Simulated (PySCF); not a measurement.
A GIAO shielding run with PySCF 2.14 (density fitting, non-relativistic, gas phase) on `[F][Cr]([F])([F])([F])=[Se]`, CrF4Se:

```
$ OMP_NUM_THREADS=1 python probes_run.py task.json out

{"job": {"kind": "nmr", "xc": "PBE0", "basis": {"default": "pcSseg-1", "Cr": "pcSseg-2"}}, "charge": 0, "multiplicity": 1}
Cr     0.010248    -0.015599    -0.072036
Se     0.001748    -0.023256     1.998400
F      1.670149    -0.021183    -0.490205
F      0.019602     1.642963    -0.494168
F     -1.645809    -0.007845    -0.505541
F      0.007191    -1.671091    -0.505731
```

Hardware: 1 thread of an AMD EPYC, shared host. The job also computes population analyses, field gradients.

**Question.** How large is the calculation?

**Answer.** 94 electrons, 182 basis functions and 937 auxiliary functions.

**Question.** How long does it take, and how much memory does it need?

**Answer.** 72 s of wall time, with 18 SCF cycles and 7 response iterations; peak memory 1.1 GiB. Times on a shared host scatter by some tens of per cent.

**Question.** And these other runs on the same molecule and hardware: GIAO shielding at B3LYP/pcSseg-1 (pcSseg-2 on Cr); GIAO shielding at PBE/pcSseg-1 (pcSseg-2 on Cr)?

**Answer.** B3LYP/pcSseg-1 (pcSseg-2 on Cr): 182 functions, 45 s; PBE/pcSseg-1 (pcSseg-2 on Cr): 182 functions, 3.7 min.
